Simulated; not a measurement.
Ra83+, configuration [He] 2s2 2p1 (the NIST ground configuration).

Calculated with a radial shooting solver on a logarithmic mesh with Libxc functionals: scalar-relativistic Kohn-Sham, LDA (Slater exchange, Perdew-Wang correlation), spin-polarised, spherical densities, finite nucleus; open shells are filled with parallel spins first (spin-orbit coupling, left out, can overturn this in heavy ions); Fermi nuclear charge, rms radius 5.7211 fm.

Energy parts (hartree):
part                       energy
total                 -11791.2770
kinetic                14917.9476
electron-nucleus      -26955.7351
Hartree                  335.8984
exchange-correlation     -89.3879

Orbitals (lengths in bohr, moments of r in powers of bohr; r(max) is where P^2 peaks; r(90%) holds 90 % of the orbital's charge):
orbital  occ.  eigenvalue (hartree)  r(90%)    r(max)      <r^2>
1s up       1             -4221.040  0.0268  0.008781  0.0002948
1s down     1             -4219.953  0.0268  0.008780  0.0002946
2s up       1             -1050.103  0.0920   0.05062   0.004159
2s down     1             -1048.231  0.0920   0.05064   0.004165
2p up       1             -945.6488  0.0876   0.04229   0.003541
2p down     0             -943.5209  0.0877   0.04232   0.003548
3s up       0             -444.0878   0.204    0.1337    0.02237
3s down     0             -443.5382   0.204    0.1338    0.02241
3p up       0             -413.3662   0.205    0.1319    0.02217
3p down     0             -412.7755   0.205    0.1321    0.02223
3d up       0             -395.5427   0.183    0.1031    0.01680
3d down     0             -394.8130   0.183    0.1033    0.01686

The highest occupied level is 2p up at -25732 eV. The spin density at the nucleus is -367.5 e/bohr^3 (1s -964.4, 2s 596.9). Spin moment in Bohr magnetons: 1. Summed over all electrons, <r^2> = 0.01245 bohr^2, which gives a Langevin (diamagnetic) susceptibility term of -0.00986 x 10^-6 cm^3/mol. The electron density at the nucleus is 4.701e+06 e/bohr^3 (large components only).

Cost: the calculation behind this took 0.08 s of wall time on one thread (processor not recorded).
